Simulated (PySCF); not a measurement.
F4Ge, charge +1, doublet (typed; the unrestricted solution is spin-contaminated), geometry from GFN2-xTB (a state made from the parent by changing its charge; the spin is typed, not shown lowest); HF/pcseg-1 (PySCF).

A correct input:

Input for PySCF:
```python
from pyscf import gto, scf

mol = gto.Mole()
mol.atom = '''
F 
Ge 1 1.708283
F  2 1.708283 1 109.471221
F  2 1.708283 3 109.471220 1 -120.000000
F  2 1.708283 3 109.471221 4 -120.000000
'''
mol.basis = 'pcseg-1'
mol.charge = 1
mol.spin = 1
mol.verbose = 4
mol.build()

mf = scf.UHF(mol)
mf.kernel()
```

It converges to -2472.26389 Eh.

Edit:
```diff
 Ge 1 1.708283
-F  2 1.708283 1 109.471221
+F  5 1.708283 1 109.471221
 F  2 1.708283 3 109.471220 1 -120.000000
```

**Question.** What happens when this is run?

**Answer.** Row 3 of the Z-matrix refers to an atom that comes later. The program stops before any SCF cycle: `IndexError: list index out of range`.

Edit:
```diff
 Ge 1 1.708283
-F  2 1.708283 1 109.471221
+F  2 1.708283 2 109.471221
 F  2 1.708283 3 109.471220 1 -120.000000
```

**Question.** What does the program do after this edit?

**Answer.** Row 3 names one atom for both the bond and the angle. The program stops before any SCF cycle: `numpy.linalg.LinAlgError: A singular matrix detected: slice(s) [0] are singular.`.

Edit:
```diff
 mf = scf.UHF(mol)
+mf.max_cycle = 3
 mf.kernel()
```

**Question.** Predict the outcome of the edited job.

**Answer.** max_cycle is too small for the SCF. The run doesn't converge: `SCF not converged.`.

Edit:
```diff
 mol.basis = 'pcseg-1'
-mol.charge = 1
 mol.spin = 1
```

**Question.** What happens when this is run?

**Answer.** The charge was left out. The program stops before any SCF cycle: `RuntimeError: Electron number 68 and spin 1 are not consistent`.
